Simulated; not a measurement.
The numbers below are computed, except where a source is named.
Exchange energies: the exact (Fock) value of the Kohn-Sham orbitals and density-functional approximations, as 100 (|E| - |E exact|)/|E exact|, negative where the magnitude is too small. Species: Gd3+ [Xe] 4f7; Rg [Rn] 5f14 6d10 7s1. Code: a radial shooting solver on a logarithmic mesh with Libxc functionals. Model: non-relativistic Kohn-Sham, PBE, spin-polarised, spherical densities, point nucleus. Every spin shell is full or empty, so the densities are truly spherical. Functionals are evaluated on that one density, not self-consistently.

functional           Gd3+        Rg
exact (hartree)  -235.773  -586.915
LDA                 -4.21     -3.29
B88                 +0.15     +0.02
SOGGA               -1.93     -1.60
B86b                +0.10     -0.05
EV93                -0.32     -0.61
TPSS                -0.27     -0.52
revTPSS             -0.82     -0.90
r2SCAN              -0.07     -0.27

Time and hardware: of two timed runs behind this, the shorter took 0.25 s of wall time and the longer 0.35 s, on one thread (processor not recorded).
